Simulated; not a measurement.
The structure below was handed to an optimiser as a first guess. BH2 (intended: SMILES [BH2]), every atom displaced at random, sigma 0.10 A.

```xyz
3

B      0.0989     0.4192     0.0306
H     -1.0445    -0.1609    -0.0671
H      0.9456    -0.2582     0.0366
```
Charge 0, spin multiplicity 2.

Method: frozen-core CCSD(T)/def2-TZVP, unrestricted as run.

After 5 energy evaluations the energy has fallen by 8.02 kcal/mol and the intended bonds are there. The end point (C2v): minimum.

Final geometry:
```xyz
3

B      0.0207     0.3405     0.0216
H     -1.0816    -0.1017    -0.0656
H      1.0609    -0.2387     0.0441
```

At the end point <S²> of the reference = 0.75. Bonds are judged by distance (1.2 times the sum of covalent radii, 1.32 for bridging hydrogen, 1.5 where pieces are held stiffly; atoms across a flat four-ring of two O, N, S or halogen bridges, and doubly bridged s-block atoms, are not joined).
